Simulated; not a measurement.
A nudged elastic band was laid between two geometries of CH4BFSi (8 atoms, charge 0, multiplicity 1).

Level of theory: RKS PBE0/def2-SVP.

* movable images: 4
* climbing image: no
* spring: 5.0 eV/Å²
* optimiser: quadratic models (default)
* start path: through a guess of the saddle point
* force threshold: 0.05 eV/Å
* iteration limit: 60
* end points: relaxed

Initial state:

```xyz
8
Properties=species:S:1:pos:R:3
B -0.070 1.654 -0.315
Si 0.537 -0.196 -0.409
C -0.271 -1.430 0.552
F -1.291 -1.190 1.360
H -0.997 1.900 0.417
H 0.444 2.541 -0.951
H 1.642 -0.784 -1.213
H 0.006 -2.495 0.559
```

Final state:

```xyz
8
Properties=species:S:1:pos:R:3
B -0.071 1.654 -0.314
Si 0.539 -0.196 -0.411
C -0.270 -1.430 0.550
F -1.290 -1.186 1.358
H 0.443 2.543 -0.947
H -1.000 1.896 0.416
H 1.645 -0.786 -1.211
H 0.004 -2.495 0.559
```

(1) Which bonds break or form, and what moves?

(2) What energy profile does the band end with?

(3) What is the geometry of the highest image?

Answers

(1) No bond is made or broken. The dihedral H6–B1–Si2–C3 goes from -180 to 0°. The two ends are copies of one structure, up to a mirror image or an exchange of like atoms.

(2) The run converged. The highest image is number 3 of 0 to 5, 0.39 eV above the ends, which have the same energy within 2 meV. No image climbed, so the highest image needn't sit at the top of the path.

| image | path coordinate (Å) | energy (eV) | dihedral H6–B1–Si2–C3 (°) |
| --- | --- | --- | --- |
| 0 | 0.00 | 0.00 | -180 |
| 1 | 0.84 | 0.12 | -141 |
| 2 | 1.67 | 0.39 | -106 |
| 3 | 2.51 | 0.39 | -74 |
| 4 | 3.34 | 0.12 | -39 |
| 5 | 4.18 | 0.00 | 0 |

(3) 
```xyz
8
Properties=species:S:1:pos:R:3
B -0.057 1.684 -0.295
Si 0.550 -0.224 -0.305
C -0.349 -1.502 0.452
F -1.521 -1.324 1.073
H 0.489 2.505 0.400
H -0.977 2.049 -0.984
H 1.859 -0.649 -0.867
H 0.007 -2.538 0.526
```

Time of the run: 98 s on 1 thread of Arm Neoverse V1 (shared host), peak memory 0.25 GiB.
